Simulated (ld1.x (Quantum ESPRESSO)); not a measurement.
Configuration tests for Ac (ultrasoft)

ld1.x (Quantum ESPRESSO) 7.5 input, shortened:

```
&input
   title='Ac', zed=89., rel=1, dft='PBE', iswitch=3,
   config='[Rn] 5f0 6d1 7s1.75 7p0.25'
 /
 &inputp
   pseudotype=3, tm=.true., lloc=-1, rcloc=1.75,
   nlcc=.true.,
   which_augfun='PSQ', rmatch_augfun=1.00
 /
8
6S  1  0   2.00   0.00  2.45  2.85  0.0
7S  2  0   1.75   0.00  2.45  2.85  0.0
6P  2  1   6.00   0.00  2.65  3.10  0.0
7P  3  1   0.25   0.00  2.65  3.10  0.0
6D  3  2   1.00   0.00  3.20  4.40  0.0
6D  3  2   0.00   0.15  3.20  4.40  0.0
5F  4  3   0.00   0.00  1.45  1.85  0.0
5F  4  3   0.00   1.10  1.45  1.85  0.0
 &test
   configts(1)='5f0 6s2 6p6 6d1 7s1.75 7p0.25'
 /
```

Energies are relative to the spin-unpolarised reference configuration 5f0 6s2 6p6 6d1 7s1.75 7p0.25; without spin polarisation the order of configurations can differ from experiment. Not all tests gave a result: test run stopped at test 5 of 7 (negative rho).

Its overlap operator is not positive definite in a basis up to 400 Ry (lowest eigenvalue p -0.17), so the file is unfit for use: the generalised eigenproblem breaks down once the basis is large enough, and its test numbers describe a broken file.

| valence configuration | charge | ΔE all-electron (eV) | error AE − PS (meV) |
| --- | --- | --- | --- |
| 5f0 6s2 6p6 6d1 7s2 7p0 | 0 | -0.695 | +0.2 |
| 5f0 6s2 6p6 6d1 7s1 7p0 | +1 | 5.564 | -13 |
| 5f0 6s2 6p6 6d1 7s0 7p0 | +2 | 16.814 | -36 |
| 5f0 6s2 6p6 6d1 7s1.5 7p0 | +0.5 | 1.843 | -0.4 |

Levels in the configuration 5f0 6s2 6p6 6d1 7s2 7p0:

```csv
level,all-electron (eV),pseudo (eV)
6s,-40.588,-40.592
6p,-20.121,-20.120
6d,-2.252,-2.250
7s,-3.945,-3.946
```

Note: ghost state, extra bound levels that the all-electron valence spectrum of the same l lacks: s at -49.3 eV (p not tested). A true bound ghost makes a file unfit for plane-wave use.

The run behind this took 2.7 s of wall time on one thread (processor not recorded).
